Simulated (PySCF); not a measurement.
Two-component Hartree-Fock for Hs⁹⁶⁺ (hassium, charge +96)

Start: [Ne] 3s2. Calculated with PySCF 2.14 in an even-tempered Gaussian basis (17 s from 47 bohr⁻², ratio 2.4; 15 p from 62 bohr⁻², ratio 2.4; 4 d from 200 bohr⁻², ratio 2.6; 4 f from 290 bohr⁻², ratio 2.6): generalised Hartree-Fock with the X2C-1e Hamiltonian and a Gaussian nucleus; one run each with spin-orbit coupling (SO) switched off, then screened by Boettger's factors.

```tsv
spinor shell	electrons	ε, spin-free (eV)	ε, screened SO (eV)	weight of nominal j (screened SO)	rms radius, screened SO (bohr)
1s1/2	2	-185279.1	-185103.6	1.000	0.0116
2s1/2	2	-45398.7	-45353.4	1.000	0.0469
2p1/2	2	-37484.4	-44427.1	1.000	0.0385
3s1/2	2	-18243.6	-18235.2	1.000	0.115
```

Question: Where does 2p3/2 lie, and what is the 2p spin-orbit splitting (screened SO)?

Answer: At -35410.6 eV, 9016.5 eV above 2p1/2.

```json
{"quantity": "E (hartree)", "spin-free": "-27946.71091", "screened SO": "-28158.02825"}
{"quantity": "M_J", "spin-free": "0", "screened SO": "0"}
{"quantity": "⟨J²⟩", "spin-free": "0.000", "screened SO": "0.000"}
{"quantity": "⟨L²⟩", "spin-free": "0.000", "screened SO": "0.224"}
{"quantity": "⟨S²⟩", "spin-free": "0.000", "screened SO": "0.224"}
```

Breit and QED terms are absent; they matter most for the inner s and p1/2 levels.

Densities and radii are taken from the X2C orbitals without a picture-change correction, which distorts them close to the nucleus.

Without spin-orbit coupling the j labels of p, d and f shells carry no meaning; the spin-free column gives the mean over the occupied spinors of each nl shell.
